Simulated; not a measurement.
Gas-phase electronic energies from the program, PBE0-D4/def2-TZVP geometries. CCSD(T)/CBS is the MP2 limit (def2-TZVPP, def2-QZVPP) plus CCSD(T) − MP2 in def2-TZVPP, frozen cores. Functionals use def2-TZVPP. Each species was taken in one conformer, which may not be the lowest.

Consider the formal exchange of groups at the Si–C bond: `C#C[SiH2]C[SiH3]` + `O=C(O)O` → `C#C[SiH2]O` + `O=C(O)C[SiH3]`.

CCSD(T)/CBS gives -69.4 kJ/mol.

(1) Another level gave -52.5 kJ/mol. Which?
A. SCS-MP2/def2-TZVPP
B. r2SCAN/def2-TZVPP
C. ωB97M-V/def2-TZVPP
D. PBE0/def2-TZVPP

Largest T1 diagnostic among the species: 0.014.

Results:

(1) D. PBE0 -52.5, SCS-MP2/def2-TZVPP -70.3, r2SCAN -57.4, ωB97M-V -62.5 kJ/mol.

CCSD(T)/CBS has its own doubt, a few kJ/mol and more with outer-core shells, so smaller differences from it don't rank the levels.

Wall times of runs on species here: PBE0-D4/def2-TZVP vibrational analysis (2 runs), 41 s to 1.7 min each. They ran on 2 threads of Arm Neoverse V1 or Arm Neoverse V2. Shared hosts; development build.
